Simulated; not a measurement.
Total energies of Mn(S2COMe)3 (C6H9MnO3S6) from the program at revPBE-D4/def2-TZVP, gas phase (1 Eh = 27.2114 eV = 2625.5 kJ/mol). The reference geometry is relaxed at r2SCAN-D4/def2-SVP.

```json
{"state": "charge 0 quintet", "geometry": "reference", "energy (Eh)": "-3999.72986"}
{"state": "charge 1 quartet", "geometry": "reference", "energy (Eh)": "-3999.49844"}
{"state": "charge 0 triplet", "geometry": "relaxed at r2SCAN-D4/def2-SVP", "energy (Eh)": "-3999.73156"}
{"state": "free Mn atom (sextet)", "geometry": "–", "energy (Eh)": "-1150.86254"}
{"state": "free S atom (triplet)", "geometry": "–", "energy (Eh)": "-398.04156"}
{"state": "free C atom (triplet)", "geometry": "–", "energy (Eh)": "-37.84560"}
{"state": "free O atom (triplet)", "geometry": "–", "energy (Eh)": "-75.07119"}
{"state": "free H atom (doublet)", "geometry": "–", "energy (Eh)": "-0.50412"}
```

Single mean-field runs in def2-TZVP are fitted with def2-universal-jkfit.

(1) Work out the vertical ionisation energy to the quartet.

(2) Which of the charge 0 states is lowest, and how far above it are the others?

(3) What is the binding energy per atom against free atoms?

(1) E(charge 1 quartet) − E(charge 0 quintet) = -3999.49844 − (-3999.72986) = 0.23142 Eh = 6.30 eV. For comparison, −ε of the highest occupied level of the spin that leaves is 4.09 eV at this level, 2.21 eV less.

(2) The triplet, but by less than the method's error, so the order isn't settled. quintet: -3999.72986 − (-3999.73156) = 0.00170 Eh = 4.5 kJ/mol.

(3) Atoms: 1 × (-1150.86254) + 6 × (-398.04156) + 6 × (-37.84560) + 3 × (-75.07119) + 9 × (-0.50412) = -3995.93615 Eh. Binding: -3995.93615 − (-3999.72986) = 3.79371 Eh = 103.23 eV, or 4.13 eV for each of 25 atoms (no zero-point energy, no counterpoise term).

At revPBE-D4/def2-TZVP the charge 1 quartet is spin-contaminated (final ⟨S²⟩ up to 3.95, 3.75 for a pure state).  The singlet lies 1.22 eV above the quintet at this level but is left out (an occupied level 0.30 eV above an empty one).

Timing: 3 timed runs behind this (revPBE-D4/def2-TZVP single point; inputs of 25 atoms) took 4.8 to 8 s of wall time each, on one NVIDIA H100 GPU, with 2 threads of AMD EPYC 7R13. Launch command: `dft run in.yaml --threads 2 --pin off --events-out ev --progress --plain --max-ram 22528MiB --backend cuda --devices 0, --max-vram 18GiB`. The hosts and some GPUs were shared with other jobs. The program was a development build.
